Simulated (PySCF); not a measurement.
Method: PySCF with TPSSh-D3(BJ)/def2-TZVP // PBE-D3(BJ)/def2-SVP. All species are isolated molecules in the gas phase. One relaxed conformer stands for a flexible species; it need not be the lowest. 

Reference species: [Ti(CH3)4] (neutral, multiplicity 1).

The HOMO–LUMO gap is 4.79 eV and the HOMO is -6.78 eV. The charge on the central atom (Mulliken) is 1.19 e and the LUMO comes out as -1.99 eV.

Changed species: [Ti(CH3)2(Br)2] (2 of 4 CH3 replaced by Br; the reference has 0 of 4 CH3 replaced by Br).

**Question.** Predict the effect on the HOMO–LUMO gap, HOMO, charge on the central atom (Mulliken) and LUMO.

**Answer.** the HOMO–LUMO gap falls by 0.36 eV, to 4.43 eV; the HOMO falls by 0.89 eV, to -7.67 eV; the charge on the central atom (Mulliken) drops by 0.22 e, to 0.97 e; the LUMO falls by 1.24 eV, to -3.23 eV.
